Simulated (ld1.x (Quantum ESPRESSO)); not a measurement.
LDA (PZ) TM dataset for mercury, scalar-relativistic all-electron reference.

Input for ld1.x (Quantum ESPRESSO) 7.5:

```
&input
   title='Hg', zed=80., rel=1, dft='PZ', iswitch=3,
   config='[Xe] 4f14 5d9 6s0 6p0',
   nld=3, rlderiv=1.70, eminld=-13.0, emaxld=5.0, deld=0.04
 /
 &inputp
   pseudotype=2, tm=.true., lloc=0,
   nlcc=.true., new_core_ps=.true., rcore=0.95,
   file_pseudopw='Hg.UPF', file_wfcaegen='ae.wfc', file_wfcncgen='nc.wfc', file_beta='beta', file_chi='chi'
 /
3
5P  2  1   6.00   0.00  1.55  1.55  0.0
5D  3  2   9.00   0.00  1.15  1.15  0.0
5S  1  0   2.00   0.00  1.55  1.55  0.0
 &test
   configts(1)='5s2 5p6 5d9 6s0 6p0'
 /
```

Command:

```bash
ld1.x < Hg.in > Hg.out
```

Resulting log (shortened: banner, matrices, multipoles, cross overlaps and the repeated all-electron block are left out):

```
Program LD1 v.7.5
     --------------------------- All-electron run ----------------------------

     Hg
     scalar relativistic calculation

     atomic number is 80.00
     dft =PZ   lsd =0 sic =0 latt =0  beta=0.20 tr2=1.0E-14
     Exchange-correlation= PZ
                           (   1   1   0   0   0   0   0)
     mesh =1279 r(mesh) =  98.78773 a.u. xmin = -7.00 dx = 0.01250
     1 Ry =  13.60569312 eV, c = 137.03599908

     n l     nl                  e(Ry)          e(Ha)          e(eV)
     1 0     1S 1( 2.00)     -6111.8999     -3055.9500    -83156.6347
     2 0     2S 1( 2.00)     -1085.4125      -542.7063    -14767.7898
     2 1     2P 1( 6.00)      -936.5617      -468.2809    -12742.5717
     3 0     3S 1( 2.00)      -259.4872      -129.7436     -3530.5030
     3 1     3P 1( 6.00)      -216.4944      -108.2472     -2945.5561
     4 0     4S 1( 2.00)       -58.9862       -29.4931      -802.5476
     4 1     4P 1( 6.00)       -44.8885       -22.4442      -610.7389
     3 2     3D 1(10.00)      -171.2227       -85.6114     -2329.6041
     5 0     5S 1( 2.00)       -11.2358        -5.6179      -152.8710
     5 1     5P 1( 6.00)        -7.4123        -3.7061      -100.8493
     4 2     4D 1(10.00)       -28.1697       -14.0848      -383.2681
     4 3     4F 1(14.00)        -9.6201        -4.8101      -130.8888
     5 2     5D 1( 9.00)        -3.1429        -1.5714       -42.7613
     6 0     6S 1( 0.00)        -2.5423        -1.2712       -34.5899
     6 1     6P 1( 0.00)        -1.7864        -0.8932       -24.3052

     final scf error:  7.7E-15 reached in  37 iterations

     Etot =  -39219.093989 Ry,  -19609.546995 Ha, -533602.957381 eV

     Ekin =   44028.130753 Ry,   22014.065377 Ha,  599033.235811 eV
     Encl =  -97541.155555 Ry,  -48770.577777 Ha,-1327115.029338 eV
     Eh   =   15010.980016 Ry,    7505.490008 Ha,  204234.787574 eV
     Exc  =    -717.049204 Ry,    -358.524602 Ha,   -9755.951428 eV

     normalization and overlap integrals

     s(1S/1S) =  1.000000  <r> =   0.0166  <r2> =    0.0004  r(max) =   0.0102
     s(2S/2S) =  1.000000  <r> =   0.0700  <r2> =    0.0058  r(max) =   0.0589
     s(2P/2P) =  1.000000  <r> =   0.0633  <r2> =    0.0049  r(max) =   0.0488
     s(3S/3S) =  1.000000  <r> =   0.1808  <r2> =    0.0374  r(max) =   0.1662
     s(3P/3P) =  1.000000  <r> =   0.1822  <r2> =    0.0385  r(max) =   0.1662
     s(4S/4S) =  1.000000  <r> =   0.3994  <r2> =    0.1801  r(max) =   0.3746
     s(4P/4P) =  1.000000  <r> =   0.4257  <r2> =    0.2060  r(max) =   0.3938
     s(3D/3D) =  1.000000  <r> =   0.1651  <r2> =    0.0319  r(max) =   0.1361
     s(5S/5S) =  1.000000  <r> =   0.8986  <r2> =    0.9055  r(max) =   0.8232
     s(5P/5P) =  1.000000  <r> =   1.0323  <r2> =    1.2033  r(max) =   0.9212
     s(4D/4D) =  1.000000  <r> =   0.4491  <r2> =    0.2330  r(max) =   0.4037
     s(4F/4F) =  1.000000  <r> =   0.4823  <r2> =    0.2807  r(max) =   0.3653
     s(5D/5D) =  1.000000  <r> =   1.3870  <r2> =    2.2257  r(max) =   1.1537
     s(6S/6S) =  1.000000  <r> =   2.2105  <r2> =    5.4502  r(max) =   1.9997
     s(6P/6P) =  1.000000  <r> =   2.6970  <r2> =    8.1262  r(max) =   2.4120

     ------------------------ End of All-electron run ------------------------

     --------------------- Generating NC pseudopotential ---------------------

      Generating local pot.: lloc=0, matching radius rcloc =   1.5500

      Computing core charge for nlcc:

       r > 0.96 : true rho core
      Core charge pseudized with two Bessel functions
      Integrated core pseudo-charge :  13.20

      Wfc   5P  rcut= 1.557  Using Troullier-Martins method

      Wfc   5D  rcut= 1.154  Using Troullier-Martins method

     ------------------- End of pseudopotential generation -------------------

     Computing logarithmic derivative in   1.71043

       Warning: n=2, l=0 expected 1 nodes, found 2
       Setting wfc to zero for this iteration
       (This warning will only be printed once per wavefunction)

     Computing logarithmic derivative in   1.71043
     Computing the partial wave expansion
       no projector for channel:   0
     R is outside the sphere for l=    1 j= 0.00
     R is outside the sphere for l=    2 j= 0.00

     ---------------------- Testing the pseudopotential ----------------------

     Hg
     scalar relativistic calculation

     atomic number is 80.00   valence charge is 20.00
     dft =PZ   lsd =0 sic =0 latt =0  beta=0.20 tr2=1.0E-14
     mesh =1279 r(mesh) =  98.78773 xmin = -7.00 dx = 0.01250

     n l     nl             e AE (Ry)        e PS (Ry)    De AE-PS (Ry)
     1 0     5S   1( 2.00)      -11.23581      -11.23580       -0.00001
     2 1     5P   1( 6.00)       -7.41229       -7.41229        0.00000
     3 2     5D   1( 9.00)       -3.14290       -3.14286       -0.00004
     2 0     6S   1( 0.00)       -2.54231       -3.14760        0.60529  !
     3 1     6P   1( 0.00)       -1.78640       -1.80393        0.01753  !

     eps = 2.4E-15  iter = 24

     Etot =  -39219.093989 Ry,  -19609.546995 Ha, -533602.957381 eV
     Etotps =  -344.572035 Ry,    -172.286018 Ha,   -4688.141368 eV

     Ekin =      92.350511 Ry,      46.175256 Ha,    1256.492717 eV
     Encl =    -590.642784 Ry,    -295.321392 Ha,   -8036.104461 eV
     Ehrt =     217.273617 Ry,     108.636808 Ha,    2956.158154 eV
     Ecxc =     -69.995800 Ry,     -34.997900 Ha,    -952.341370 eV
     (Ecc =     -37.697952 Ry,     -18.848976 Ha,    -512.906770 eV)
     Epseu=       6.442420 Ry,       3.221210 Ha,      87.653593 eV

     ---------------------- End of pseudopotential test ----------------------
```

Generation and configuration tests took about 2.7 s on one core of a shared server CPU.
